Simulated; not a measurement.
Reactions of BFH$_{6}$OSi$_{2}$ (`B[Si](O)(F)[SiH3]`).

Calculated with an electronic-structure code (gas phase, PBE0-D4/def2-TZVP geometries, no zero-point term in ΔE). CCSD(T)/CBS is the MP2 limit (def2-TZVPP, def2-QZVPP) plus CCSD(T) − MP2 in def2-TZVPP, frozen cores. This one scheme is used for every species. Functionals use def2-TZVPP. B3LYP here is the variant with VWN-RPA as its local correlation; programs differ in this. def2 core potentials past Kr. For Ga, In outer-core shells are correlated without core-valence functions, which leaves a few kJ/mol of doubt a bond. Scalar relativity is left out up to krypton. Each species was taken in one conformer, which may not be the lowest.

```
                                                                                 reaction  B2PLYP (eV)  HF/CBS(def2) (eV)  B3LYP-D4 (eV)
                         `B[Si](O)(F)[SiH3]` + `C=C(N)O` → `BOC(=C)N` + `O[SiH](F)[SiH3]`        -1.67              -1.64          -1.64
                         `B[Si](O)(F)[SiH3]` + `COC(O)S` → `BSC(O)OC` + `O[SiH](F)[SiH3]`        -1.49              -1.33          -1.47
        `B[Si](O)(F)[SiH3]` + `F[CH2][InH][F]` → `O[Si](F)(F)[SiH3]` + `[BH2][InH][CH2]F`        -1.05              -1.16          -0.98
                          `B[Si](O)(F)[SiH3]` + `N=CSCO` → `N=C[Si](O)(F)[SiH3]` + `BSCO`        -1.46              -1.45          -1.42
`B[Si](O)(F)[SiH3]` + `[CH3][Ga]([CH3])[OH]` → `[CH3][Ga]([CH3])[O][SiH3]` + `B[SiH](O)F`        -1.22              -1.52          -1.15
                               `B[Si](O)(F)[SiH3]` + `CNBN` → `BNBNC` + `O[SiH](F)[SiH3]`        -1.59              -1.55          -1.56
                           `B[Si](O)(F)[SiH3]` + `OC(O)O` → `BOC(O)O` + `O[SiH](F)[SiH3]`        -1.81              -1.83          -1.77
                         `B[Si](O)(F)[SiH3]` + `OB(S)Cl` → `[SiH3]OB(S)Cl` + `B[SiH](O)F`        -0.99              -1.24          -0.92
                   `B[Si](O)(F)[SiH3]` + `C=C[SiH2]N` → `C=C[SiH2]N[SiH3]` + `B[SiH](O)F`        -0.69              -0.87          -0.62
                                   `B[Si](O)(F)[SiH3]` + HCl → `O[Si](F)([SiH3])Cl` + BH₃        -1.47              -1.59          -1.43
```

(1) Give the CCSD(T)/CBS values in the same order. (Estimate.)

Largest T1 diagnostic: 0.015, for `F[CH2][InH][F]`.

Results:

(1) The program gave: -1.61, -1.46, -1.07, -1.48, -1.17, -1.57, -1.74, -0.96, -0.68, -1.44 eV.

Wall-clock times of runs on species here (2 to 14 atoms): PBE0-D4/def2-TZVPP single point (26 runs), 0.2 to 6.5 s each on 2 to 4 threads, plus one NVIDIA H100 GPU for 3 of the runs; CCSD(T)/def2-QZVPP single point (4 runs), 0.95 s to 2.1 min each on 2 threads, plus one NVIDIA H100 GPU for 2 of the runs; PBE0-D4/def2-TZVP relaxation (26 runs), 0.65 s to 7.6 min each on 2 to 4 threads, plus one NVIDIA H100 GPU for 5 of the runs; PBE0-D4/def2-TZVP vibrational analysis (19 runs), 1.5 s to 5.3 min each on 2 to 4 threads, plus one NVIDIA H100 GPU for 2 of the runs. They ran on various AMD EPYC, Arm Neoverse and Intel Xeon processors (where recorded). Some hosts and some GPUs were shared, and the program was a development build.
